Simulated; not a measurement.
Reactions of C2H7FO2Si, SMILES `CO[SiH](F)OC`.

Isolated molecules relaxed with PBE0-D4/def2-TZVP; ΔE leaves out vibrations. CCSD(T)/CBS adds triple-zeta CCSD(T) − MP2 to the extrapolated MP2 energy (def2 sets, frozen cores). This one scheme is used for every species. Triplets are unrestricted, without spin–orbit coupling. Elements past krypton have def2 core potentials. For Nb, Sn outer-core shells are correlated without core-valence functions, which leaves a few kJ/mol of doubt a bond. One conformer a species, not always the lowest.

(1) Order these by ΔE at CCSD(T)/CBS, lowest first. (Estimate.)
A. `CO[SiH](F)OC` + CH₃NH₂ → `CN[SiH](F)OC` + CH₃OH
B. `CO[SiH](F)OC` → `CO[SiH2]F` + `C=O`
C. `CO[SiH](F)OC` → `[CH2]` (triplet) + `CO[SiH](O)F`
D. `CO[SiH](F)OC` + H₂ → `CO[SiH2]OC` + H–F
E. `CO[SiH](F)OC` + `CCOC#N` → `CO[Si](F)(C#N)OC` + `CCO`
F. `CO[SiH](F)OC` + `C=CC(=O)O` → `C=CC(=O)OC` + `CO[SiH](O)F`
G. `CO[SiH](F)OC` + `[CH3][Nb](=[NH])([NH2])[F]` → `C[N]=[Nb]([CH3])([NH2])[F]` + `CO[SiH](O)F`
H. `CO[SiH](F)OC` + `[SH][SnH]([SH])[SH]` → `CO[SiH2]OC` + `[F][Sn]([SH])([SH])[SH]`

Largest T1 diagnostic: 0.020, for `[CH3][Nb](=[NH])([NH2])[F]`.

Answers

(1) E (-112.4 kJ/mol), G (-46.0 kJ/mol), F (-16.5 kJ/mol), A (+45.1 kJ/mol), H (+103.0 kJ/mol), D (+142.7 kJ/mol), B (+228.2 kJ/mol), C (+378.3 kJ/mol).

Wall times of runs on species here: PBE0-D4/def2-TZVP vibrational analysis (17 runs), 0.15 s to 3.4 min each. They ran on 2 to 4 threads of various AMD EPYC, Arm Neoverse and Intel Xeon processors (where recorded), plus one NVIDIA H100 GPU for one of the runs. Some shared hosts and GPUs; development build.
